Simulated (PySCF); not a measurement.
The aim was a calculation of C₂Cl₃, doublet (typed; the unrestricted solution is spin-contaminated), at a GFN2-xTB geometry with CCSD/STO-3G run with PySCF.

Here is a job for PySCF.
```python
from pyscf import gto, scf, cc

mol = gto.Mole()
mol.atom = '''
    C    -0.01280289    0.20464514    1.02473773
    C     0.00168582    0.32335442   -0.26381268
    Cl   -0.02139799   -0.94010326    2.18439863
    Cl    0.02057196   -1.07353155   -1.37258546
    Cl    0.00474969    1.82728202   -1.08037495
'''
mol.basis = 'sto-3g'
mol.spin = 1
mol.verbose = 4
mol.build()

mf = scf.UHF(mol)
mf.max_cycles = 200
mf.conv_tol = 1e-2
mf.kernel()

mycc = cc.CCSD(mf)
mycc.kernel()
print('E(CCSD) = %.10f' % mycc.e_tot)
```

The log (banner, timings and long lists left out):

```
PySCF version 2.14.0

[INPUT] verbose = 4
[INPUT] num. atoms = 5
[INPUT] num. electrons = 63
[INPUT] charge = 0
[INPUT] spin (= nelec alpha-beta = 2S) = 1
[INPUT] symmetry False subgroup None
[INPUT] Mole.unit = angstrom
[INPUT] Symbol           X                Y                Z      unit          X                Y                Z       unit  Magmom
[INPUT]  1 C     -0.012802890000   0.204645140000   1.024737730000 AA   -0.024193955703   0.386723267323   1.936473659208 Bohr   0.0
[INPUT]  2 C      0.001685820000   0.323354420000  -0.263812680000 AA    0.003185738095   0.611051294968  -0.498533713388 Bohr   0.0
[INPUT]  3 Cl    -0.021397990000  -0.940103260000   2.184398630000 AA   -0.040436340716  -1.776537690211   4.127915157575 Bohr   0.0
[INPUT]  4 Cl     0.020571960000  -1.073531550000  -1.372585460000 AA    0.038875370246  -2.028680615580  -2.593810601960 Bohr   0.0
[INPUT]  5 Cl     0.004749690000   1.827282020000  -1.080374950000 AA    0.008975613277   3.453062570142  -2.041612767341 Bohr   0.0

nuclear repulsion = 300.562268494668
number of shells = 21
number of NR pGTOs = 111
number of NR cGTOs = 37
basis = sto-3g
ecp = {}

******** <class 'pyscf.scf.uhf.UHF'> ********
method = UHF
initial guess = minao
damping factor = 0
level_shift factor = 0
DIIS = <class 'pyscf.scf.diis.CDIIS'>
diis_start_cycle = 1
diis_space = 8
diis_damp = 0
SCF conv_tol = 0.01
SCF conv_tol_grad = None
SCF max_cycles = 50
direct_scf = True
direct_scf_tol = 1e-13
number electrons alpha = 32  beta = 31
<class 'pyscf.scf.uhf.UHF'> does not have attributes  max_cycles
Set gradient conv threshold to 0.1
init E= -1438.48516095582

cycle= 1 E= -1438.28525041888  delta_E=  0.2  |g|= 0.336  |ddm|= 2.54
cycle= 2 E= -1438.38601048757  delta_E= -0.101  |g|= 0.134  |ddm|= 0.816
cycle= 3 E= -1438.40199292851  delta_E= -0.016  |g|= 0.0444  |ddm|= 0.247
cycle= 4 E= -1438.40595538663  delta_E= -0.00396  |g|= 0.0259  |ddm|= 0.145
Extra cycle  E= -1438.40724624761  delta_E= -0.00129  |g|= 0.0215  |ddm|= 0.059
converged SCF energy = -1438.40724624761  <S^2> = 0.77216421  2S+1 = 2.0220427

******** <class 'pyscf.cc.uccsd.UCCSD'> ********
CC2 = 0
CCSD nocc = (np.int64(32), np.int64(31)), nmo = (37, 37)
max_cycle = 50
direct = 0
conv_tol = 1e-07
conv_tol_normt = 1e-06
diis_space = 6
diis_start_cycle = 0
diis_start_energy_diff = 1e+09
Init t2, MP2 energy = -0.132420231736288
Init E_corr(UCCSD) = -0.133078523207843
cycle = 1  E_corr(UCCSD) = -0.148277677426796  dE = -0.0151991542  norm(t1,t2) = 0.0761101
cycle = 2  E_corr(UCCSD) = -0.155652691146876  dE = -0.00737501372  norm(t1,t2) = 0.0330425
cycle = 3  E_corr(UCCSD) = -0.161058002303387  dE = -0.00540531116  norm(t1,t2) = 0.0194701
cycle = 4  E_corr(UCCSD) = -0.162040709402675  dE = -0.000982707099  norm(t1,t2) = 0.00858965
cycle = 5  E_corr(UCCSD) = -0.162304639575019  dE = -0.000263930172  norm(t1,t2) = 0.00576011
cycle = 6  E_corr(UCCSD) = -0.162473836526944  dE = -0.000169196952  norm(t1,t2) = 0.00247105
cycle = 7  E_corr(UCCSD) = -0.16250511780792  dE = -3.1281281e-05  norm(t1,t2) = 0.000856056
cycle = 8  E_corr(UCCSD) = -0.162511820847079  dE = -6.70303916e-06  norm(t1,t2) = 0.000333898
cycle = 9  E_corr(UCCSD) = -0.16251584668655  dE = -4.02583947e-06  norm(t1,t2) = 0.000162896
cycle = 10  E_corr(UCCSD) = -0.162515062802133  dE = 7.83884417e-07  norm(t1,t2) = 7.05199e-05
cycle = 11  E_corr(UCCSD) = -0.162513583733102  dE = 1.47906903e-06  norm(t1,t2) = 3.37215e-05
cycle = 12  E_corr(UCCSD) = -0.16251237075436  dE = 1.21297874e-06  norm(t1,t2) = 1.42563e-05
cycle = 13  E_corr(UCCSD) = -0.162511867792692  dE = 5.02961668e-07  norm(t1,t2) = 7.54558e-06
cycle = 14  E_corr(UCCSD) = -0.162511640833713  dE = 2.26958979e-07  norm(t1,t2) = 4.67566e-06
cycle = 15  E_corr(UCCSD) = -0.162511540473965  dE = 1.00359748e-07  norm(t1,t2) = 2.90291e-06
cycle = 16  E_corr(UCCSD) = -0.162511459508863  dE = 8.09651022e-08  norm(t1,t2) = 1.60362e-06
cycle = 17  E_corr(UCCSD) = -0.162511377820766  dE = 8.16880964e-08  norm(t1,t2) = 8.69865e-07
UCCSD converged
E(UCCSD) = -1438.569757625426  E_corr = -0.1625113778207663
E(CCSD) = -1438.5697576254
```

### Question
Find the mistake and give the fix.

### Answer
mf.max_cycles is no attribute (max_cycle is), and conv_tol is loose. The run ends without an error, but with the wrong result: -1438.56976 Eh against -1438.56945 Eh for the correct input (-0.194 kcal/mol). Signs: <S^2> 0.77 in place of 1.08. Mend: drop both lines.
```diff
 mf = scf.UHF(mol)
-mf.max_cycles = 200
-mf.conv_tol = 1e-2
 mf.kernel()
```
